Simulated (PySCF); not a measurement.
Ga(F)2(OH)(NH3) (F2GaH4NO), SMILES N.[OH][Ga]([F])[F] (of its parts, which are bonded in the computed structure), neutral, multiplicity 1.

Coordinates come from a PBE0-D3(BJ)/def2-SVP optimisation. The structure was generated by enumeration; whether it is a known compound was not checked. The values are those of a single conformer.

The numbers are results of TDDFT-PBE/def2-SVPD (PySCF), not measurements.

Vertical excitations. The molecule is in vacuum. State labels are in the subgroup Cs.

| state | symmetry | energy (eV) | λ (nm) | f | main pairs |
|---|---|---|---|---|---|
| S1 | A" | 5.38 | 231 | 0.017 | HOMO→LUMO 99 % |
| S2 | A' | 6.17 | 201 | 0.037 | HOMO−1→LUMO 97 % |
| S3 | A" | 6.52 | 190 | 0.001 | HOMO→LUMO+1 63 %, HOMO−2→LUMO 36 % |
| S4 | A" | 6.57 | 189 | 0.033 | HOMO−2→LUMO 63 %, HOMO→LUMO+1 36 % |
| S5 | A" | 6.69 | 185 | 0.000 | HOMO−3→LUMO 100 % |
| S6 | A' | 6.78 | 183 | 0.060 | HOMO−4→LUMO 98 % |
| S7 | A' | 7.11 | 174 | 0.034 | HOMO−5→LUMO 97 % |
| S8 | A' | 7.49 | 166 | 0.080 | HOMO−1→LUMO+1 89 % |
| S9 | A" | 7.66 | 162 | 0.005 | HOMO→LUMO+2 95 % |
| S10 | A" | 7.69 | 161 | 0.009 | HOMO−2→LUMO+1 92 % |
| T1 | A" | 5.21 | 238 | 0 | HOMO→LUMO 99 % |
| T2 | A' | 5.95 | 208 | 0 | HOMO−1→LUMO 98 % |
| T3 | A" | 6.32 | 196 | 0 | HOMO→LUMO+1 98 % |
| T4 | A" | 6.43 | 193 | 0 | HOMO−2→LUMO 99 % |
Triplets are in the Tamm–Dancoff approximation, which puts them higher than full response would, so one can lie above its singlet here.
